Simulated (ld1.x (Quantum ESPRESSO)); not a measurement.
Transferability test, TM potential for polonium

```json
{
 "Element": "Po",
 "Generator": "ld1.x (Quantum ESPRESSO) 7.5",
 "Type": "norm-conserving Troullier–Martins (Kleinman–Bylander form)",
 "Functional": "PBE",
 "Relativity": "scalar-relativistic",
 "Frozen core": "[Xe] 4f14 5d10",
 "Valence charge": "6",
 "Reference configuration": "6s2 6p4",
 "Partial waves": "6s (bound): rc 1.40 bohr; 6d channel at 0.35 Ry: rc 2.55 bohr; 6p (bound): rc 2.50 bohr",
 "Local potential": "the p channel",
 "Core correction": "none"
}
```

Energies are relative to the spin-unpolarised reference configuration 6s2 6p4; without spin polarisation the order of configurations can differ from experiment.

```
valence configuration  charge  ΔE all-electron (eV)  error AE − PS (meV)
              6s2 6p3      +1                 9.209                 -5.0
              6s2 6p2      +2                26.204                  -17
              6s2 6p1      +3                51.713                  -25
              6s1 6p5       0                11.456                  +12
            6s2 6p3.5    +0.5                 3.686                 -1.7
              6s0 6p6       0                23.232                 +131
            6s2 6p4.3    -0.3                -1.385                 +0.7
```

Time and hardware: the run behind this took 1.6 s (wall time) on one thread (processor not recorded).
